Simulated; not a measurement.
The same difluorocarbene loss along the group C, Si, Ge, Sn.

Computed with an electronic-structure code on PBE0-D4/def2-TZVP structures; ΔE is electronic, products minus reactants. CCSD(T)/CBS is the MP2 limit (def2-TZVPP, def2-QZVPP) plus CCSD(T) − MP2 in def2-TZVPP, frozen cores. This one scheme is used for every species. Elements past krypton have def2 core potentials. For Br, Ge, Sn outer-core shells are correlated without core-valence functions, which leaves a few kJ/mol of doubt a bond. Scalar relativity is left out up to krypton.

Order these by ΔE at CCSD(T)/CBS, lowest first. (Best estimate.)
A. `F[Si](F)(F)Br` → `FBr` + `F[Si]F`
B. `[F][Sn]([F])([F])[Br]` → `FBr` + `[F][Sn][F]`
C. `FC(F)(F)Br` → `FBr` + `F[C]F`
D. `[F][Ge]([F])([F])[Br]` → `FBr` + `[F][Ge][F]`

B (+325.7 kJ/mol), D (+405.1 kJ/mol), C (+413.4 kJ/mol), A (+632.4 kJ/mol).

Largest T1 diagnostic: 0.017, for `F[C]F`.

Wall times of runs on species here: MP2/def2-QZVPP single point (3 runs), 13 to 32 s each. They ran on 2 to 4 threads of Arm Neoverse V1 (where recorded). Some shared hosts; development build.
